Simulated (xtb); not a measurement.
Relaxation of germylsilane in its triplet state, not the singlet ground state (intended: bonds 3 Ge–H, 1 Ge–Si, 3 H–Si; torsions set: H3-Si1-Ge2-H6 = 120 deg). Method: GFN2-xTB in xtb.

```bash
xtb start.xyz --gfn 2 --chrg 0 --uhf 2 --ohess vtight --cycles 600 --iterations 500
```

```xyz
8

Si    -0.046375    -0.854684     0.865985
Ge     0.038271     0.782395    -0.787874
H      1.102180    -0.723947     1.763346
H     -1.273856    -0.727210     1.650351
H     -0.015900    -2.183108     0.252455
H      0.104448     0.267576    -2.199648
H     -1.125875     1.729365    -0.828000
H      1.217371     1.709562    -0.716394
```

Output:

```
   -------------------------------------------------
          |                Calculation Setup                |
           -------------------------------------------------

          program call               : xtb start.xyz --gfn 2 --chrg 0 --uhf 2 --ohess vtight --cycles 600 --iterations 500
          coordinate file            : start.xyz


           -------------------------------------------------
          |                 G F N 2 - x T B                 |
           -------------------------------------------------

        Reference                      10.1021/acs.jctc.8b01176
      * Hamiltonian:
        H0-scaling (s, p, d)           1.850000    2.230000    2.230000
        zeta-weighting                 0.500000
      * Dispersion:
        s8                             2.700000
        a1                             0.520000
        a2                             5.000000
        s9                             5.000000
      * Repulsion:
        kExp                           1.500000    1.000000
        rExp                           1.000000
      * Coulomb:
        alpha                          2.000000
        third order                    shell-resolved
        anisotropic                    true
        a3                             3.000000
        a5                             4.000000
        cn-shift                       1.200000
        cn-exp                         4.000000
        max-rad                        5.000000


          ...................................................
          :                      SETUP                      :
          :.................................................:
          :  # basis functions                  26          :
          :  # atomic orbitals                  24          :
          :  # shells                           12          :
          :  # electrons                        14          :
          :  max. iterations                   500          :
          :  Hamiltonian                  GFN2-xTB          :
          :  restarted?                      false          :
          :  GBSA solvation                  false          :
          :  PC potential                    false          :
          :  electronic temp.          300.0000000     K    :
          :  accuracy                    1.0000000          :
          :  -> integral cutoff          0.2500000E+02      :
          :  -> integral neglect         0.1000000E-07      :
          :  -> SCF convergence          0.1000000E-05 Eh   :
          :  -> wf. convergence          0.1000000E-03 e    :
          :  Broyden damping             0.4000000          :
          :  net charge                          0          :
          :  unpaired electrons                  2          :
          ...................................................

 iter      E             dE          RMSdq      gap      omega  full diag
   1     -6.4521433 -0.645214E+01  0.778E+00    0.01       0.0  T
   2     -6.4542630 -0.211976E-02  0.742E+00    0.01       1.0  T
   3     -6.5451157 -0.908527E-01  0.435E+00    0.01       1.0  T
   4     -6.5610948 -0.159791E-01  0.228E+00    0.01       1.0  T
   5     -6.5496327  0.114621E-01  0.193E+00    0.03       1.0  T
   6     -6.5655030 -0.158702E-01  0.129E+00    0.04       1.0  T
   7     -6.5649750  0.528019E-03  0.127E+00    0.04       1.0  T
   8     -6.5657902 -0.815225E-03  0.634E-01    0.00       1.0  T
   9     -6.5643814  0.140878E-02  0.813E-01    0.00       1.0  T
  10     -6.5661052 -0.172378E-02  0.254E-01    0.00       1.0  T
  11     -6.5661120 -0.686379E-05  0.110E-01    0.00       1.0  T
  12     -6.5661015  0.105826E-04  0.984E-02    0.00       1.0  T
  13     -6.5661075 -0.606025E-05  0.402E-02    0.00       1.0  T
  14     -6.5661120 -0.450521E-05  0.233E-02    0.00       1.5  T
  15     -6.5661119  0.120095E-06  0.699E-03    0.00       5.1  T
  16     -6.5661120 -0.958096E-07  0.305E-03    0.00      11.6  T
  17     -6.5661120  0.252269E-08  0.124E-03    0.00      28.5  T
  18     -6.5661120 -0.221999E-08  0.321E-04    0.00     110.2  T
  19     -6.5661120 -0.158074E-09  0.138E-04    0.00     255.6  T

   *** convergence criteria satisfied after 19 iterations ***

         #    Occupation            Energy/Eh            Energy/eV
      -------------------------------------------------------------
         1        2.0000           -0.6820582             -18.5597
         2        2.0000           -0.6040005             -16.4357
         3        2.0000           -0.4419017             -12.0248
         4        2.0000           -0.4416505             -12.0179
         5        2.0000           -0.4166094             -11.3365
         6        2.0000           -0.4164627             -11.3325
         7        1.0000           -0.3809649             -10.3666
         8        0.5105           -0.1803355              -4.9072 (HOMO)
         9        0.4895           -0.1802554              -4.9050 (LUMO)
[...]
 Mol. C8AA /au·bohr⁸  :      88801.727994
 Mol. α(0) /au        :         78.215706


Wiberg/Mayer (AO) data.
largest (>0.10) Wiberg bond orders for each atom

 ---------------------------------------------------------------------------
     #   Z sym  total        # sym  WBO       # sym  WBO       # sym  WBO
 ---------------------------------------------------------------------------
     1  14 Si   2.973 --     3 H    0.897     4 H    0.885     5 H    0.884
                             2 Ge   0.269
     2  32 Ge   2.903 --     7 H    0.869     8 H    0.869     6 H    0.851
                             1 Si   0.269
     3   1 H    0.991 --     1 Si   0.897
     4   1 H    0.991 --     1 Si   0.885
     5   1 H    0.991 --     1 Si   0.884
     6   1 H    0.983 --     2 Ge   0.851
     7   1 H    0.985 --     2 Ge   0.869
     8   1 H    0.985 --     2 Ge   0.869
 ---------------------------------------------------------------------------

Topologies differ in total number of bonds
Writing topology from bond orders to xtbtopo.mol

molecular dipole:
                 x           y           z       tot (Debye)
 q only:        0.029      -0.354       0.370
   full:       -0.068      -0.387       0.185       1.105
molecular quadrupole (traceless):
                xx          xy          yy          xz          yz          zz
 q only:        0.355       0.285      -0.636       0.581       1.163       0.281
  q+dip:        0.593       0.037      -1.022       0.527       1.255       0.429
   full:        0.905       0.611       0.133      -0.064       1.842      -1.038

           -------------------------------------------------
          |                Geometry Summary                 |
           -------------------------------------------------

      molecular mass/u    :      106.7606934
   center of mass at/Å    :       -0.1209307       0.2982071      -0.5246446
  moments of inertia/u·Å² :        0.9428466E+01   0.2188541E+03   0.2212456E+03
rotational constants/cm⁻¹ :        0.1787951E+01   0.7702679E-01   0.7619420E-01

 * 5 selected distances

     #   Z          #   Z                                           value/Å
     1  14 Si       3   1 H                                       1.4653842
     1  14 Si       4   1 H                                       1.4637847 (min)
     1  14 Si       5   1 H                                       1.4638663
     2  32 Ge       7   1 H                                       1.5473002 (max)
     2  32 Ge       8   1 H                                       1.5472439

 * 2 distinct bonds (by element types)

   Z      Z             #   av. dist./Å        max./Å        min./Å
   1 H   14 Si          3     1.4643451     1.4653842     1.4637847
   1 H   32 Ge          2     1.5472720     1.5473002     1.5472439

           -------------------------------------------------
          |               Frequency Printout                |
           -------------------------------------------------
 projected vibrational frequencies (cm⁻¹)
eigval :       -0.00    -0.00    -0.00     0.00     0.00     0.00
eigval :      105.47   108.29   169.04   246.96   260.98   339.32
eigval :      682.45   756.11   785.70   797.79   813.79   826.14
Molecule has the following symmetry elements: (sigma)
It seems to be the Cs point group
eigval :     1418.41  1645.07  1722.86  2224.78  2235.35  2238.60
 reduced masses (amu)
   1: 27.38   2: 49.46   3: 55.31   4: 40.11   5: 58.03   6: 12.77   7: 39.09   8:  1.63
   9:  1.57  10:  1.45  11:  4.41  12:  4.06  13:  3.04  14:  2.12  15:  1.95  16:  2.11
  17:  1.72  18:  3.00  19:  1.41  20:  1.96  21:  2.14  22:  1.20  23:  2.17  24:  2.21
 IR intensities (km·mol⁻¹)
   1:  0.18   2:  0.37   3:  0.05   4:  0.02   5:  0.04   6:  1.21   7:  0.14   8:  1.05
   9:  0.53  10:  4.95  11:  1.32  12:  9.02  13:156.84  14:216.03  15:112.16  16:304.61
  17:171.52  18:390.29  19:402.63  20:864.38  21:700.09  22:  0.44  23:486.96  24:452.90
 Raman intensities (Ä⁴*amu⁻¹)
   1:  0.00   2:  0.00   3:  0.00   4:  0.00   5:  0.00   6:  0.00   7:  0.00   8:  0.00
   9:  0.00  10:  0.00  11:  0.00  12:  0.00  13:  0.00  14:  0.00  15:  0.00  16:  0.00
  17:  0.00  18:  0.00  19:  0.00  20:  0.00  21:  0.00  22:  0.00  23:  0.00  24:  0.00
 output can be read by thermo (or use thermo option).
 writing <g98.out> molden fake output.
 recommended (thermochemical) frequency scaling factor: 1.0
           -------------------------------------------------
          |             Thermodynamic Functions             |
           -------------------------------------------------

cs  symmetry found (for desy threshold:  0.10E+00) used in thermo

          ...................................................
          :                      SETUP                      :
          :.................................................:
          :  # frequencies                          18      :
          :  # imaginary freq.                       0      :
          :  linear?                             false      :
          :  only rotor calc.                    false      :
          :  symmetry                               cs      :
          :  rotational number                       1      :
          :  scaling factor                  1.0000000      :
          :  rotor cutoff                   50.0000000 cm⁻¹ :
          :  imag. cutoff                  -20.0000000 cm⁻¹ :
          :.................................................:

    mode    ω/cm⁻¹     T·S(HO)/kcal·mol⁻¹    T·S(FR)/kcal·mol⁻¹   T·S(vib)
   ------------------------------------------------------------------------
       1    105.47    -0.99900 ( 95.19%)    -0.83512 (  4.81%)    -0.99112
       2    108.29    -0.98369 ( 95.65%)    -0.82731 (  4.35%)    -0.97690
       3    169.04    -0.72930 ( 99.24%)    -0.69549 (  0.76%)    -0.72904
       4    246.96    -0.52241 ( 99.83%)    -0.58326 (  0.17%)    -0.52252
       5    260.98    -0.49351 ( 99.87%)    -0.56691 (  0.13%)    -0.49360
   ------------------------------------------------------------------------

   temp. (K)  partition function   enthalpy   heat capacity  entropy
                                   cal/mol     cal/K/mol   cal/K/mol   J/K/mol
 298.15  VIB   31.9                 2460.324     15.128     15.085
         ROT  0.516E+05              888.752      2.981     24.546
         INT  0.165E+07             3349.077     18.109     39.630
         TR   0.107E+28             1481.254      4.968     39.895
         TOT                        4830.3308    23.0771    79.5252   332.7335

       T/K    H(0)-H(T)+PV         H(T)/Eh          T*S/Eh         G(T)/Eh
   ------------------------------------------------------------------------
    298.15    0.769762E-02    0.472856E-01    0.377850E-01    0.950066E-02
   ------------------------------------------------------------------------

         :::::::::::::::::::::::::::::::::::::::::::::::::::::
         ::                  THERMODYNAMIC                  ::
         :::::::::::::::::::::::::::::::::::::::::::::::::::::
         :: total free energy          -6.580365014035 Eh   ::
         ::.................................................::
         :: total energy               -6.589865671713 Eh   ::
         :: zero point energy           0.039588027481 Eh   ::
         :: G(RRHO) w/o ZPVE           -0.030087369803 Eh   ::
         :: G(RRHO) contrib.            0.009500657678 Eh   ::
         :::::::::::::::::::::::::::::::::::::::::::::::::::::

optimized geometry written to: xtbopt.xyz


           -------------------------------------------------
          | TOTAL ENERGY               -6.589865671713 Eh   |
          | TOTAL ENTHALPY             -6.542580022180 Eh   |
          | TOTAL FREE ENERGY          -6.580365014035 Eh   |
          | GRADIENT NORM               0.000535260299 Eh/α |
          | HOMO-LUMO GAP               3.055510313346 eV   |
           -------------------------------------------------
```

xtb reports convergence, with a final gradient norm of 0.00054 Eh/bohr and no imaginary frequencies, but the molecule did not stay intact. On the triplet surface the Si–Ge bond broke (Wiberg bond order 0.269), so the final energy and frequencies belong to a loosely bound pair of SiH3 and GeH3 radicals. The SCF iterations and orbital energies at the top are those of the starting geometry.
